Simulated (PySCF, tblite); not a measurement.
Isomers of C4H9F3Si2. Level: GFN2-xTB in tblite, geometry and Hessian alike; calculated harmonic values, unscaled, isolated species. Errors from tens to a few hundred cm⁻¹ against measured bands are possible. Modes of hydrogen on silicon can be 10 to 20 % off. One conformer each.

Electronic energies: PBE0-D3(BJ)/def2-SVP at its own geometries (PySCF, gas phase).

```tsv
SMILES	electronic energy, lowest = 0 (kcal/mol)
C[SiH2]/C=C(\[SiH3])C(F)(F)F	26.6
C[Si@H]1C[Si@H](C(F)(F)F)C1	0.4
C=C[SiH2]C[SiH2]C(F)(F)F	29.7
FC(F)(F)[SiH2][SiH2]C1CC1	37.1
C[SiH2]/C=C(/[SiH3])C(F)(F)F	26.2
FC(F)(F)C1C[SiH2][SiH2]C1	0.0
FC(F)(F)[C@@H]1CC[SiH2][SiH2]1	1.8
FC(F)(F)[Si@H]1CCC[SiH2]1	8.5
```

How do GFN2-xTB zero-point energies change the relative energies?

```
                        SMILES  ZPE (kcal/mol)  of it from modes above 1550 cm⁻¹  electronic (kcal/mol)  with ZPE, lowest = 0 (kcal/mol)  lowest mode (cm⁻¹)  rings
     FC(F)(F)C1C[SiH2][SiH2]C1            74.7                              34.0                    0.0                              0.0                  43      1
   C[Si@H]1C[Si@H](C(F)(F)F)C1            75.1                              36.8                    0.4                              0.8                  24      1
FC(F)(F)[C@@H]1CC[SiH2][SiH2]1            74.7                              34.0                    1.8                              1.9                  52      1
     FC(F)(F)[Si@H]1CCC[SiH2]1            75.7                              35.1                    8.5                              9.5                  19      1
  C[SiH2]/C=C(/[SiH3])C(F)(F)F            70.5                              36.0                   26.2                             22.0                  38      0
  C[SiH2]/C=C(\[SiH3])C(F)(F)F            70.2                              35.8                   26.6                             22.1                  23      0
      C=C[SiH2]C[SiH2]C(F)(F)F            71.3                              37.0                   29.7                             26.2                  23      0
     FC(F)(F)[SiH2][SiH2]C1CC1            73.0                              34.7                   37.1                             35.3                  15      1
```

The zero-point energies span 5.5 kcal/mol, from `C[SiH2]/C=C(\[SiH3])C(F)(F)F` to `FC(F)(F)[Si@H]1CCC[SiH2]1`. The order is unchanged.

And how do the electronic energies of GFN2-xTB itself compare?

`FC(F)(F)C1C[SiH2][SiH2]C1` 1.9; `C[Si@H]1C[Si@H](C(F)(F)F)C1` 29.0; `FC(F)(F)[C@@H]1CC[SiH2][SiH2]1` 0.0; `FC(F)(F)[Si@H]1CCC[SiH2]1` 12.5; `C[SiH2]/C=C(/[SiH3])C(F)(F)F` 18.6; `C[SiH2]/C=C(\[SiH3])C(F)(F)F` 19.4; `C=C[SiH2]C[SiH2]C(F)(F)F` 34.3; `FC(F)(F)[SiH2][SiH2]C1CC1` 26.1 kcal/mol, lowest = 0. Against the energies above, taken from the same isomer `FC(F)(F)C1C[SiH2][SiH2]C1`, the largest difference is 26.7 kcal/mol. The two levels were optimised apart and needn't hold the same conformer.

What do entropy and thermal enthalpy add at 298.15 K and 1 bar (rigid rotor, harmonic oscillator, one conformer each)?

| SMILES | point group | symmetry number | S (cal/(mol K)) | H − H(0) (kcal/mol) | ZPE + H − H(0) − TS (kcal/mol) |
| --- | --- | --- | --- | --- | --- |
| FC(F)(F)C1C[SiH2][SiH2]C1 | Cs | 1 | 100.2 | 7.26 | 52.1 |
| FC(F)(F)[C@@H]1CC[SiH2][SiH2]1 | C1 | 1 | 101.6 | 7.39 | 51.8 |
| C[SiH2]/C=C(/[SiH3])C(F)(F)F | C1 | 1 | 112.0 | 8.60 | 45.7 |

Not tabulated: `C[Si@H]1C[Si@H](C(F)(F)F)C1` (lowest mode only 24 cm⁻¹); `FC(F)(F)[Si@H]1CCC[SiH2]1` (lowest mode only 19 cm⁻¹); `C[SiH2]/C=C(\[SiH3])C(F)(F)F` (lowest mode only 23 cm⁻¹); `C=C[SiH2]C[SiH2]C(F)(F)F` (lowest mode only 23 cm⁻¹); `FC(F)(F)[SiH2][SiH2]C1CC1` (lowest mode only 15 cm⁻¹).

Wall time of the runs with 18 atoms in the input: PBE0-D3(BJ)/def2-SVP geometry optimisation in PySCF (8 runs), 2.3 to 8 min each. They ran on one thread of various Arm Neoverse and Intel Xeon processors. Each time covers all that its run computed. The hosts were shared with other jobs.
